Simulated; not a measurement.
All-electron atom: the calcium ion Ca2+ in [Ar].

Calculated with a radial shooting solver on a logarithmic mesh with Libxc functionals: scalar-relativistic Kohn-Sham, BLYP, spin-polarised, spherical densities, finite nucleus; Fermi nuclear charge, rms radius 3.4776 fm.

Energy parts (hartree):
| part | energy |
|---|---|
| total | -679.89457 |
| kinetic | 684.56623 |
| electron-nucleus | -1604.44239 |
| Hartree | 275.88317 |
| exchange-correlation | -35.90157 |

Orbitals (lengths in bohr, moments of r in powers of bohr):
| orbital | occ. | eigenvalue (hartree) | <r> | <r^2> | <1/r> |
|---|---|---|---|---|---|
| 1s | 2 | -145.7769 | 0.07684 | 0.007942 | 19.74 |
| 2s | 2 | -15.79496 | 0.3645 | 0.1574 | 4.045 |
| 2p | 6 | -12.87641 | 0.3278 | 0.1330 | 3.950 |
| 3s | 2 | -2.27945 | 1.151 | 1.530 | 1.215 |
| 3p | 6 | -1.57685 | 1.259 | 1.867 | 1.086 |

The highest occupied level is 3p at -42.908 eV. For comparison, the ionisation energy in NIST's Atomic Spectra Database is 50.913 eV (measured). In exact Kohn-Sham theory the highest level is minus the ionisation energy, but local and semilocal functionals leave it too shallow, through self-interaction and a potential that decays too fast; potentials with the right tail come closer. Summed over all electrons, <r^2> = 15.39 bohr^2, which gives a Langevin (diamagnetic) susceptibility term of -12.2 x 10^-6 cm^3/mol. The electron density at the nucleus is 6192 e/bohr^3 (large components only).

The calculation behind this took 0.19 s (wall time) on one thread (processor not recorded).
